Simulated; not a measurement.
Species: H₅BSi₂, SMILES `B[Si][SiH3]` (charge 0, multiplicity 3).

Question: Give a relaxed geometry from the program with PBE0-D3(BJ)/def2-TZVP.

Answer: This is not unique; one that fits is the end point of this relaxation (other conformers can exist; outside a Z-matrix the atoms follow the SMILES, hydrogens last).
Z-matrix (Å, degrees):
```
Si
B 1 1.9438
H 2 1.1934 1 121.51
H 2 1.1981 3 120.76 1 -179.97
Si 1 2.3397 2 125.98 3 179.59
H 5 1.4871 1 109.58 2 121.56
H 5 1.4872 6 108.43 1 -119.56
H 5 1.4887 6 109.32 7 -119.10
```
